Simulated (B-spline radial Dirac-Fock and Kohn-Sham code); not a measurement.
# Successive ionisation energies of dubnium: Dirac-Fock against NIST

Method: ΔSCF Dirac-Fock with Breit, self-energy and vacuum polarisation, finite nucleus, configuration average. Computed with a radial finite-basis atomic code. Each value is the difference of the configuration-average energies of two neighbouring ions in their tabulated ground configurations. Correlation energy is missing from these numbers. NIST's values refer to the lowest levels; many for high charge states are themselves semi-empirical or theoretical. Where a p, d or f shell is open in either ion the computed value averages over both j values and all terms, while the table refers to the lowest levels; that difference holds spin-orbit splitting (largest in heavy or highly charged ions), term energies where several electrons share open shells, and correlation, and it can reach 10 % or more.

```tsv
ion	configuration	computed (eV)	NIST (eV)	kind	NIST − computed (eV)
Db⁹¹⁺	[Ne] 3s2 3p2	14790.1	16200 ± 300	theoretical	+1409.92
Db⁹²⁺	[Ne] 3s2 3p1	14993.7	16400 ± 400	theoretical	+1406.35
Db⁹³⁺	[Ne] 3s2	16875.0	16900 ± 400	theoretical	+25.01
Db⁹⁴⁺	[Ne] 3s1	17094.4	17100 ± 400	theoretical	+5.59
Db⁹⁵⁺	[He] 2s2 2p6	36348.5	33800 ± 400	theoretical	-2548.46
Db⁹⁶⁺	[He] 2s2 2p5	36903.9	34300 ± 400	theoretical	-2603.91
Db⁹⁷⁺	[He] 2s2 2p4	37463.6	34800 ± 400	theoretical	-2663.59
Db⁹⁸⁺	[He] 2s2 2p3	38027.5	35300 ± 500	theoretical	-2727.50
Db⁹⁹⁺	[He] 2s2 2p2	38595.7	43800 ± 500	theoretical	+5204.33
Db¹⁰⁰⁺	[He] 2s2 2p1	39168.1	44500 ± 500	theoretical	+5331.91
Db¹⁰³⁺	1s2	178505.6	178505 ± 10	theoretical	-0.57
Db¹⁰⁴⁺	1s1	181436.0	181445 ± 10	theoretical	+9.01
```
